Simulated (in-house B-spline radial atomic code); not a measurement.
**Binding energies in Cm IX (Cm8+)**

NIST's tabulated ground configuration is [Xe] 4f14 5d10 5f5 6s2 6p3; each binding energy is the energy of the ion with one electron taken from that subshell, relaxed, less that of the parent. Method: Dirac-Hartree-Fock, average of configuration, Fermi nucleus of rms radius 5.81532 fm. Calculated with a radial B-spline atomic code at the basis-set limit. Energies include first-order Breit, QED and recoil terms.

```tsv
subshell	X-ray name	binding energy (eV)	-ε (eV)	relaxation (eV)
2s	L1	24657.5	24841.2	62.1
3s	M1	6471.1	6531.4	34.1
3d3/2	M4	4352.6	4398.1	35.9
4s	N1	1816.4	1837.8	14.8
4d3/2	N4	1049	1064.0	13.4
4d5/2	N5	995.5	1009.2	12.9
5s	O1	512.2	518.7	4.9
5d3/2	O4	249.4	252.8	3.2
5d5/2	O5	238.3	241.3	3.0
6s	P1	162.7	163.9	0.7
6p	-	127.7	128.3	0.5
5f	-	116.8	118.3	1.6
```

Relaxation = -ε minus the binding energy without Breit, QED and recoil terms.

**Question.** What does it cost to remove both a 5d3/2 and a 5f electron?

**Answer.** 387.79 eV, which is 21.49 eV more than the two single binding energies together.

**Question.** What does it cost to remove both a 4d5/2 and a 6s electron?

**Answer.** 1178.5 eV, which is 20.26 eV more than the two single binding energies together.

Time and hardware: 38 timed runs behind this took 1.5 to 3.2 s of wall time each (median 2.6 s), on one thread (processor not recorded).
